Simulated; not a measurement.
Ideal-gas functions of Cl$_{2}$F$_{3}$HSi$_{2}$, SMILES `F[Si](F)(F)[SiH](Cl)Cl` at 800 K and 1 bar, from a frequency run at PBE0-D4/def2-TZVP.

Molar mass 185.08 g/mol, point group Cs (symmetry number 1), electronic degeneracy 1, moments of inertia 336.785, 580.644, 766.144 u Å². Harmonic wavenumbers (cm⁻¹, unscaled): 22, 68, 93, 150, 180, 219, 295, 316, 333, 475, 559, 596, 748, 779, 875, 974, 980, 2260.

Use S(trans) = R[1.5 ln M + 2.5 ln T − 1.1517]; rotational temperatures θ = 24.2544 K / I; S(rot) = R[ln(√π/σ · √(T³/θAθBθC)) + 1.5]; for each mode x = 1.438777 ν̃/T, S = R[x/(eˣ − 1) − ln(1 − e⁻ˣ)] and H = RT x/(eˣ − 1); 1 cm⁻¹ = 0.0119627 kJ/mol; R = 8.31446 J/(mol·K).

Question: By hand: the entropy, in J/(mol·K).

Answer: Translation 194.5. Rotation: θ = 0.072, 0.0418, 0.0317 K, giving 139.1. Vibration, mode by mode: 35.17, 25.79, 23.19, 19.23, 17.73, 16.11, 13.68, 13.12, 12.70, 9.87, 8.61, 8.12, 6.45, 6.16, 5.35, 4.64, 4.60, 0.73, in all 231.3. Electronic 0.0. Sum 564.9 J/(mol·K).

Question: By hand: H − E and G − E in kJ/mol, counted from the electronic energy.

Answer: Zero-point energy ½ × 9922 × 0.0119627 = 59.3; thermal vibration 76.6; translation, rotation and pV give 4 RT = 26.6. H − E = 162.5 kJ/mol, and G − E = 162.5 − 800 × 564.9/1000 = -289.4 kJ/mol.

Vibration gives 41 % of the entropy, 84.2 J/(mol·K) of it from the modes under 150 cm⁻¹: soft modes count most, and the harmonic formula is weakest for them. The sum counts one conformer and one mirror image; others add a mixing term.

Wall times of runs on this molecule (8 atoms): PBE0-D4/def2-TZVP relaxation, 23 s; PBE0-D4/def2-TZVP vibrational analysis, 85 s. They ran on one NVIDIA H100 GPU, with 2 threads of AMD EPYC 7R13. The hosts and some GPUs were shared, and the program was a development build.
